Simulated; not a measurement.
Reactions of AlH₅OSi, SMILES `O[SiH2][AlH2]`.

Calculated with an electronic-structure code (gas phase, PBE0-D4/def2-TZVP geometries, no zero-point term in ΔE). CCSD(T)/CBS is the MP2 limit (def2-TZVPP, def2-QZVPP) plus CCSD(T) − MP2 in def2-TZVPP, frozen cores. This one scheme is used for every species. Double bonds are as drawn, so ΔE can hold a change between cis and trans. DFT in def2-TZVPP. def2 core potentials past Kr. For Ge, Te outer-core shells are correlated without core-valence functions, which leaves a few kJ/mol of doubt a bond. Scalar relativity is left out up to krypton. One conformer a species, not always the lowest. Close contacts that the SMILES don't draw, and that count in the energies: Al···Te 2.86 Å in `O=C[Te][SiH2][AlH2]`; O···B 1.68 Å in `BCO`.

```csv
reaction,CCSD(T)/CBS(def2) (kJ/mol)
`O[SiH2][AlH2]` + `C[N]([GeH3])[SiH](O)F` → `CN([SiH2]O)[SiH](O)F` + `[AlH2][GeH3]`,-100
`O[SiH2][AlH2]` + `C[SiH](N)Cl` → `C[SiH](Cl)[NH][AlH2]` + silanol,?
`O[SiH2][AlH2]` + `O=C[TeH]` → `O=C[Te][SiH2][AlH2]` + H₂O,-23
`O[SiH2][AlH2]` + `[NH2][GeH2][OH]` → `O[SiH2][NH][GeH2][OH]` + `[AlH3]`,?
`O[SiH2][AlH2]` + `BCO` → `BCO[SiH2][AlH2]` + H₂O,0
`O[SiH2][AlH2]` + `SBS` → `[AlH2][S]BS` + silanol,-116
`O[SiH2][AlH2]` + `[SiH3]/C=C/[SiH3]` → `O[SiH2]/C=C/[SiH3]` + `[AlH2][SiH3]`,-19
`O[SiH2][AlH2]` + CH₃SH → `CS[SiH2]O` + `[AlH3]`,?
`O[SiH2][AlH2]` + `OCS` → `O[SiH2]OCS` + `[AlH3]`,-133
```

**Question.** Fill in the missing values. (Estimate.)

**Answer.** Computed: `O[SiH2][AlH2]` + `C[SiH](N)Cl` → `C[SiH](Cl)[NH][AlH2]` + silanol: -117.6 kJ/mol; `O[SiH2][AlH2]` + `[NH2][GeH2][OH]` → `O[SiH2][NH][GeH2][OH]` + `[AlH3]`: -97.1 kJ/mol; `O[SiH2][AlH2]` + CH₃SH → `CS[SiH2]O` + `[AlH3]`: -78.2 kJ/mol.

Largest T1 diagnostic: 0.016, for `O=C[TeH]`.

Wall times of runs on species here (3 to 15 atoms): PBE0-D4/def2-TZVPP single point (24 runs), 0.2 to 12 s each on 2 to 4 threads, plus one NVIDIA H100 GPU for 3 of the runs; PBE0-D4/def2-TZVP vibrational analysis (18 runs), 0.8 s to 3.6 min each on 2 to 4 threads, plus one NVIDIA H100 GPU for 2 of the runs. They ran on various AMD EPYC, Arm Neoverse and Intel Xeon processors (where recorded). Some hosts and some GPUs were shared with other jobs. The program was a development build.
